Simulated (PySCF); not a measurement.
Isomers of C7H4FN, mass 121.033 u with the commonest isotopes. Method used: PBE0/pcSseg-1 in PySCF (dipole) on a GFN2-xTB geometry, gas phase. One conformer each, none proved a minimum here; rigid rotors.

Question: Order these by radius of gyration √(Σ m r²/M), largest first.
A. `N#C/C=C1/C=CC=C1F`
B. `[CH2:1]=[CH:2]/[C:3]([F:4])=[CH:5]\[C:6]#[C:7][C:8]#[N:9]` with C1–C2–C3–F4 0°
C. `N#Cc1ccc(F)cc1`
D. `N#Cc1ccccc1F`
E. `N#CC1=CC=CC(F)=C1`

Answer: B (2.694 Å), C (2.231 Å), E (2.168 Å), A (2.087 Å), D (2.036 Å).

Question: Order these by rotational constant A, largest first.
A. `N#C/C=C1/C=CC=C1F`
B. `N#Cc1ccc(F)cc1`
C. `N#Cc1ccccc1F`
D. `[CH2:1]=[CH:2]/[C:3]([F:4])=[CH:5]\[C:6]#[C:7][C:8]#[N:9]` with C1–C2–C3–F4 0°
E. `N#Cc1cccc(F)c1`

Answer: B (5680 MHz), D (4314 MHz), A (3628 MHz), E (3421 MHz), C (2923 MHz).

Question: Order these by rotational constant B, largest first.
A. `[CH2:1]=[CH:2]/[C:3]([F:4])=[CH:5]\[C:6]#[C:7][C:8]#[N:9]` with C1–C2–C3–F4 0°
B. `N#Cc1ccccc1F`
C. `N#Cc1ccc(F)cc1`
D. `C(/C#N)=C1\C=CC=C1F`
E. `N#Cc1cccc(F)c1`

Answer: B (1537 MHz), D (1303 MHz), E (1200 MHz), C (984.6 MHz), A (663.7 MHz).

```csv
SMILES,point group,Ia (u·Å²),Ib (u·Å²),Ic (u·Å²),κ,μa (D),μb (D),μc (D)
N#Cc1ccccc1F,Cs,172.89,328.84,501.73,-0.45,5.28,0.65,0.00
N#Cc1ccc(F)cc1,C2v,88.97,513.28,602.25,-0.94,3.11,0.00,0.01
N#C/C=C1/C=CC=C1F,Cs,139.32,387.98,527.30,-0.74,3.95,2.45,0.00
C=C/C(F)=C\C#CC#N,Cs,117.16,761.45,878.60,-0.95,4.59,0.15,0.02
N#Cc1cccc(F)c1,Cs,147.74,421.12,568.86,-0.75,3.13,2.38,0.00
```

Run times: 5 timed runs behind this (PBE0/pcSseg-1 NMR shielding; inputs of 13 atoms) needed 21 to 69 s of wall time each (median 37 s), on one thread of Intel Xeon at 2.5 GHz or Intel Xeon at 2.7 GHz (where recorded). Some hosts were shared with other jobs, which can slow a run.
